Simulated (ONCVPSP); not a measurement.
**Pseudopotential generation for Ti: ONCV, LDA (Perdew-Wang 92), scalar-relativistic.**

The input file (ONCVPSP 4.0.1):

```
# ATOM AND REFERENCE CONFIGURATION
# atsym  z   nc   nv     iexc    psfile
  Ti 22.00    3    4  -001012      upf
#
#   n    l    f
    1    0    2.00
    2    0    2.00
    2    1    6.00
    3    0    2.00
    3    1    6.00
    3    2    3.00
    4    0    1.00
#
# PSEUDOPOTENTIAL AND OPTIMIZATION
# lmax
    3
#
#   l,   rc,      ep,       ncon, nbas, qcut
    0    1.95    0.00    4    8    5.30
    1    1.00    0.00    4    7    7.10
    2    1.75    0.00    3    7   10.20
    3    1.50    0.08    3    7    7.50
#
# LOCAL POTENTIAL
# lloc, lpopt,  rc(5),   dvloc0
    4    5    0.95    0.00
#
# VANDERBILT-KLEINMAN-BYLANDER PROJECTORs
# l, nproj, debl
    0    3    2.80
    1    1    0.50
    2    3    0.90
    3    3    0.40
#
# MODEL CORE CHARGE
# icmod, fcfact, rcfact
    1    0.60    0.00
#
# LOG DERIVATIVE ANALYSIS
# epsh1, epsh2, depsh
   -4.00    5.00    0.02
#
# OUTPUT GRID
# rlmax, drl
    6.00    0.01
#
# TEST CONFIGURATIONS
# ncnf
    4
# nvcnf
#   n    l    f
    4
    3    0    2.00
    3    1    6.00
    3    2    2.00
    4    0    2.00
#
    4
    3    0    2.00
    3    1    6.00
    3    2    2.00
    4    0    1.00
#
    4
    3    0    2.00
    3    1    6.00
    3    2    2.00
    4    0    0.00
#
    4
    3    0    2.00
    3    1    6.00
    3    2    1.00
    4    0    2.00
#
```

Command:

```bash
oncvpsp.x < Ti.dat > Ti.out
```

Resulting log (shortened: citation, most of the input echo, consistency checks and plot data are left out):

```
ONCVPSP  (Optimized Norm-Conservinng Vanderbilt PSeudopotential)
scalar-relativistic version 4.0.1

#   n    l    f        energy (Ha)
    1    0    2.00    -1.7833812E+02
    2    0    2.00    -1.9537996E+01
    2    1    6.00    -1.6177735E+01
    3    0    2.00    -2.1659511E+00
    3    1    6.00    -1.3085446E+00
    3    2    3.00    -7.6696594E-02
    4    0    1.00    -1.4238092E-01

Reference configufation results
  iterations    32
  all-electron total energy (Ha)   -8.51685892D+02

Begin loop to  construct optimized pseudo wave functions
and semi-local pseudopoentials for all angular momenta

   Wellstate for l =  0  n =  6
     eigenvalue =   2.6576
     asymptotic potential =   3.1576
     half-point radius =  3.8727

Calculating optimized projector #   1

 for l=   0

    Fraction of norm inside rc  0.977347
    Optimizing pswf for qcut=   5.30 a_B^-1,  ecut=  14.07 Ha
    Residual kinetic energy error=  2.20D-06 Ha

    Energy error per electron        Cutoff
         Ha          eV             Ha
         0.01000     0.27211        5.84
         0.00100     0.02721        7.83
         0.00010     0.00272        9.40
         0.00001     0.00027       11.17

Calculating optimized projector #   2

 for l=   0

    Fraction of norm inside rc  0.070136
    Optimizing pswf for qcut=   5.30 a_B^-1,  ecut=  14.07 Ha
    Residual kinetic energy error=  1.57D-05 Ha

    Energy error per electron        Cutoff
         Ha          eV             Ha
         0.01000     0.27211        3.98
         0.00100     0.02721        5.90
         0.00010     0.00272        7.75
         0.00001     0.00027       17.05

Calculating optimized projector #   3

 for l=   0

    Fraction of norm inside rc  0.131357
    Optimizing pswf for qcut=   5.30 a_B^-1,  ecut=  14.07 Ha
    Residual kinetic energy error=  4.60D-04 Ha

    Energy error per electron        Cutoff
         Ha          eV             Ha
         0.01000     0.27211        6.10
         0.00100     0.02721       11.35
         0.00010     0.00272       24.52
         0.00001     0.00027       61.73

Calculating optimized projector #   1

 for l=   1

    Fraction of norm inside rc  0.465439
    Optimizing pswf for qcut=   7.09 a_B^-1,  ecut=  25.15 Ha
    Residual kinetic energy error=  1.79D-03 Ha

    Energy error per electron        Cutoff
         Ha          eV             Ha
         0.01000     0.27211       14.53
         0.00100     0.02721       36.59
         0.00010     0.00272      128.38
         0.00001     0.00027      152.27

   Wellstate for l =  2  n =  4
     eigenvalue =   0.8233
     asymptotic potential =   1.3233
     half-point radius =  3.4886

   Wellstate for l =  2  n =  5
     eigenvalue =   1.7233
     asymptotic potential =   2.2233
     half-point radius =  4.0281

Calculating optimized projector #   1

 for l=   2

    Fraction of norm inside rc  0.562458
    Optimizing pswf for qcut=  10.19 a_B^-1,  ecut=  51.91 Ha
    Residual kinetic energy error=  2.02D-06 Ha

    Energy error per electron        Cutoff
         Ha          eV             Ha
         0.01000     0.27211       26.01
         0.00100     0.02721       32.69
         0.00010     0.00272       38.11
         0.00001     0.00027       43.14

Calculating optimized projector #   2

 for l=   2

    Fraction of norm inside rc  0.193643
    Optimizing pswf for qcut=  10.19 a_B^-1,  ecut=  51.91 Ha
    Residual kinetic energy error=  4.89D-08 Ha

    Energy error per electron        Cutoff
         Ha          eV             Ha
         0.01000     0.27211       27.14
         0.00100     0.02721       34.16
         0.00010     0.00272       39.88
         0.00001     0.00027       44.36

Calculating optimized projector #   3

 for l=   2

    Fraction of norm inside rc  0.117826
    Optimizing pswf for qcut=  10.19 a_B^-1,  ecut=  51.91 Ha
    Residual kinetic energy error=  1.59D-07 Ha

    Energy error per electron        Cutoff
         Ha          eV             Ha
         0.01000     0.27211       28.08
         0.00100     0.02721       35.44
         0.00010     0.00272       41.25
         0.00001     0.00027       45.79

   Wellstate for l =  3  n =  4
     eigenvalue =   0.0800
     asymptotic potential =   0.5800
     half-point radius = 30.1917

   Wellstate for l =  3  n =  5
     eigenvalue =   0.4800
     asymptotic potential =   0.9800
     half-point radius = 10.8228

   Wellstate for l =  3  n =  6
     eigenvalue =   0.8800
     asymptotic potential =   1.3800
     half-point radius =  9.5585

Calculating optimized projector #   1

 for l=   3

    Fraction of norm inside rc  0.000005
    Optimizing pswf for qcut=   7.50 a_B^-1,  ecut=  28.12 Ha
    Residual kinetic energy error=  5.24D-10 Ha

    Energy error per electron        Cutoff
         Ha          eV             Ha
         0.01000     0.27211        0.16
         0.00100     0.02721        0.36
         0.00010     0.00272        0.79
         0.00001     0.00027        2.15

Calculating optimized projector #   2

 for l=   3

    Fraction of norm inside rc  0.001338
    Optimizing pswf for qcut=   7.50 a_B^-1,  ecut=  28.12 Ha
    Residual kinetic energy error=  1.90D-07 Ha

    Energy error per electron        Cutoff
         Ha          eV             Ha
         0.01000     0.27211        1.46
         0.00100     0.02721        4.12
         0.00010     0.00272       10.51
         0.00001     0.00027       18.19

Calculating optimized projector #   3

 for l=   3

    Fraction of norm inside rc  0.006196
    Optimizing pswf for qcut=   7.50 a_B^-1,  ecut=  28.12 Ha
    Residual kinetic energy error=  1.33D-06 Ha

    Energy error per electron        Cutoff
         Ha          eV             Ha
         0.01000     0.27211        3.24
         0.00100     0.02721        8.84
         0.00010     0.00272       16.68
         0.00001     0.00027       23.39

Construct Vanderbilt / Kleinmman-Bylander projectors

B matrix Hermiticity error, ll=   0
   1   2    1.1853E-04
   1   3    3.6863E-04
   2   3   -8.2321E-05

  Orthonormal projector coefficients  1.1126E+01  2.7301E+00  4.8044E-01

B matrix Hermiticity error, ll=   2
   1   2    6.4009E-05
   1   3   -9.2017E-05
   2   3    4.2712E-05

  Orthonormal projector coefficients -6.1797E+00 -2.3097E+00 -6.1707E-01

B matrix Hermiticity error, ll=   3
   1   2    3.3722E-09
   1   3   -1.5943E-08
   2   3    1.4377E-07

  Orthonormal projector coefficients -9.8202E+01 -4.0940E+00 -2.2295E+00

Model core correction analysis
  based on d2Exc/dn_idn_j

d2excae - all-electron derivatives

   -3.853333D-02   -3.533645D-02   -1.976369D-02   -1.773050D-03
   -3.533671D-02   -3.326078D-02   -1.931558D-02   -1.795149D-03
   -1.976423D-02   -1.931596D-02   -1.311313D-02   -1.490234D-03
   -1.773117D-03   -1.795204D-03   -1.490290D-03   -3.454572D-04

d2excps - pseudofunction derivatives with no core correction

   -4.904662D-02   -3.858158D-02   -2.092823D-02   -2.594480D-03
   -3.858256D-02   -3.666410D-02   -2.169455D-02   -1.955635D-03
   -2.092893D-02   -2.169505D-02   -1.444095D-02   -1.485564D-03
   -2.594867D-03   -1.955702D-03   -1.485620D-03   -4.030682D-04

rms 2nd derivative error    3.166015E-03

Polynomial model core charge

d2excps - pseudofunction derivatives with core correction

   -3.564824D-02   -3.344057D-02   -1.926674D-02   -1.699228D-03
   -3.344048D-02   -3.400166D-02   -2.070510D-02   -1.631912D-03
   -1.926706D-02   -2.070552D-02   -1.404609D-02   -1.385199D-03
   -1.699272D-03   -1.631958D-03   -1.385254D-03   -3.426029D-04

rms 2nd derivative error    1.155832E-03

Pseudoatom total energy  -58.419029

Diagnostic tests using Vanderbilt-Kleinman-Bylander pseudopotentials
  1 or more projectors used as specified by nproj input data

   l    rcore       rmatch      e in        delta e   norm test  slope test

   0   1.9503507   2.0095676  -2.1659511   0.0000013   1.0001235   1.0001094
   0   1.9503507   2.0095676  -0.1423809   0.0000009   1.0000169   1.0000133
   0   1.9503507   2.0095676   2.6576191   0.0000109   1.0002234   1.0002234

   1   1.0040073   1.0344911  -1.3085446  -0.0000227   1.0000001   1.0000541

   2   1.7512537   1.8044255  -0.0766966  -0.0000036   1.0000407   1.0000110
   2   1.7512537   1.8044255   0.8233034  -0.0000011   1.0001457   1.0001457
   2   1.7512537   1.8044255   1.7233034   0.0000128   1.0001735   1.0001735

   3   1.5079937   1.5537797   0.0800000  -0.0000556   1.0000489   1.0000489
   3   1.5079937   1.5537797   0.4800000  -0.0000516   1.0000507   1.0000507
   3   1.5079937   1.5537797   0.8800000  -0.0000403   1.0000540   1.0000540

 Testing for bound ghosts
   n   l    E NL Schr. Eq   E Basis Diag.   E Cutoff

   1   0       -2.165950       -2.165950     92.33
   2   0       -0.142380       -0.101596     92.33

   2   1       -1.308567       -1.298116    152.19

   3   2       -0.076700       -0.066052    112.17

       3                       -7.553062    168.77  WARNING - GHOST(-)

 Testing for highly-localized positive-energy ghosts
       l    <radius>/rc     E Basis Diag.   E Cutoff

       0        0.920954       10.367722     92.33  WARNING - GHOST(+)

Test configuration 0

   n   l     f        eae           eps        diff
   1   0  2.0000 -178.33812221
   2   0  2.0000  -19.53799626
   2   1  6.0000  -16.17773479
   3   0  2.0000   -2.16595109   -2.16594974    1.35D-06
   3   1  6.0000   -1.30854463   -1.30856738   -2.27D-05
   3   2  3.0000   -0.07669659   -0.07670019   -3.60D-06
   4   0  1.0000   -0.14238092   -0.14237997    9.49D-07

    Total energies and differences
      AE_ref= -8.51685892D+02  AE_tst= -8.51685892D+02  dif=  0.00D+00
      PS_ref= -5.84190288D+01  PS_tst= -5.84190288D+01  dif=  7.60D-13
      PSP excitation error= -7.60D-13

Test configuration 1

   n   l     f        eae           eps        diff
   1   0  2.0000 -178.45687637
   2   0  2.0000  -19.67795495
   2   1  6.0000  -16.31562159
   3   0  2.0000   -2.28828505   -2.28706206    1.22D-03
   3   1  6.0000   -1.42551092   -1.42475797    7.53D-04
   3   2  2.0000   -0.16405499   -0.16317451    8.80D-04
   4   0  2.0000   -0.16882006   -0.16891915   -9.91D-05

    Total energies and differences
      AE_ref= -8.51685892D+02  AE_tst= -8.51724606D+02  dif= -3.87D-02
      PS_ref= -5.84190288D+01  PS_tst= -5.84581242D+01  dif= -3.91D-02
      PSP excitation error=  3.81D-04

Test configuration 2

   n   l     f        eae           eps        diff
   1   0  2.0000 -178.73136222
   2   0  2.0000  -19.94720071
   2   1  6.0000  -16.58532779
   3   0  2.0000   -2.55900775   -2.55843473    5.73D-04
   3   1  6.0000   -1.69622116   -1.69561831    6.03D-04
   3   2  2.0000   -0.42781689   -0.42693839    8.79D-04
   4   0  1.0000   -0.38931355   -0.38940343   -8.99D-05

    Total energies and differences
      AE_ref= -8.51685892D+02  AE_tst= -8.51447921D+02  dif=  2.38D-01
      PS_ref= -5.84190288D+01  PS_tst= -5.81813284D+01  dif=  2.38D-01
      PSP excitation error=  2.70D-04

Test configuration 3

psatom: WARNING lschvkbb convergence error n,l,iter=   3   2   3
ea(ii),et,emin,emax -7.670019E-02 -8.437021E-02 -8.437021E-02 -8.437021E-02
run_config: WARNING for fully non-local PS atom, stg. 1
 WARNING no output for configuration 4

Test configuration 4

   n   l     f        eae           eps        diff
   1   0  2.0000 -178.94709064
   2   0  2.0000  -20.19809721
   2   1  6.0000  -16.83298237
   3   0  2.0000   -2.76552547   -2.76149042    4.04D-03
   3   1  6.0000   -1.89365078   -1.88904291    4.61D-03
   3   2  1.0000   -0.59278184   -0.58686422    5.92D-03
   4   0  2.0000   -0.44497094   -0.44483605    1.35D-04

    Total energies and differences
      AE_ref= -8.51685892D+02  AE_tst= -8.51357741D+02  dif=  3.28D-01
      PS_ref= -5.84190288D+01  PS_tst= -5.80941552D+01  dif=  3.25D-01
      PSP excitation error=  3.28D-03
```

Note: ghosts flagged at negative energy: f at -205.5 eV; GHOST(+) flagged for s at 282.1 eV. A true bound ghost makes a file unfit for plane-wave use.

The run took about 8.1 s on one core of a shared server CPU.
